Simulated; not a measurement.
Reaction (redistribution): `B[SiH](O)C=O` + `C=[CH][AlH][OH]` → `B[SiH2]C=O` + `C=[CH][Al]([OH])[OH]`

Program: an electronic-structure code. Geometries: PBE0-D4/def2-TZVP. ΔE: electronic, gas phase. CBS: MP2 limit from def2 TZ/QZ plus the TZ coupled-cluster correction, frozen cores. DFT in def2-TZVPP. Each species was taken in one conformer, which may not be the lowest.

Problem. Is it downhill or uphill in electronic energy at CCSD(T)/CBS, and by how much? (Estimate.)

Solution. The calculation gave: Downhill: ΔE = -46.9 kJ/mol.

Problem. What do these levels give: PBE0-D4, PBE, CCSD/def2-TZVPP, MP2/def2-QZVPP, HF/CBS(def2), MP2/CBS(def2)? (An estimate is asked.)

Solution. The program gave: PBE0-D4 -44.9, PBE -47.4, CCSD/def2-TZVPP -47.5, MP2/def2-QZVPP -47.8, HF/CBS(def2) -42.4, MP2/CBS(def2) -47.6 kJ/mol.

Largest T1 diagnostic among the species: 0.016.

In def2-TZVPP, CCSD(T) changes the Hartree–Fock value by −5.1 kJ/mol (the triples alone add +0.1 kJ/mol) and MP2 changes it by −5.8 kJ/mol.

Wall times of runs on species here: PBE0-D4/def2-TZVP vibrational analysis (2 runs), 1.9 to 6.6 min each. They ran on 2 threads of AMD EPYC or Arm Neoverse V1. Shared hosts; development build.
